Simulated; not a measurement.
Results of a calculation; reference values are marked as such.
Ionisation of the radium ion Ra2+, [Rn], to [Hg] 6p5 as the strength of local exchange is varied. Code: a radial shooting solver on a logarithmic mesh with Libxc functionals. Model: scalar-relativistic Kohn-Sham, Slater X-alpha exchange (alpha = 2/3 is LDA exchange), no correlation, spin-polarised, spherical densities, point nucleus.

alpha  E(Ra2+) (hartree)  exchange (hartree)  IE (eV)  -e of the level emptied (eV)  <r> of it (bohr)
0.558        -24883.8582           -345.5733   30.734                   25.857 (6p)             2.106
0.599        -24909.4460           -371.3431   31.341                   26.452 (6p)             2.092
0.601        -24910.6948           -372.6015   31.371                   26.481 (6p)             2.092
0.667        -24951.9418           -414.1972   32.361                   27.453 (6p)             2.071
0.792        -25030.2465           -493.3442   34.278                   29.338 (6p)             2.032

NIST Atomic Spectra Database: 31 +/- 1.6 eV (theoretical). The Delta-SCF value meets it near alpha = 0.58. Open shells are spherical and high-spin; term and fine-structure splittings are not resolved. Spin-orbit splitting is averaged out at the scalar-relativistic level.

Beside tabulated values, note that scalar-relativistic runs lack spin-orbit coupling.

Timing: 10 timed runs behind this took 0.35 to 0.36 s of wall time each (median 0.35 s), on one thread (processor not recorded).
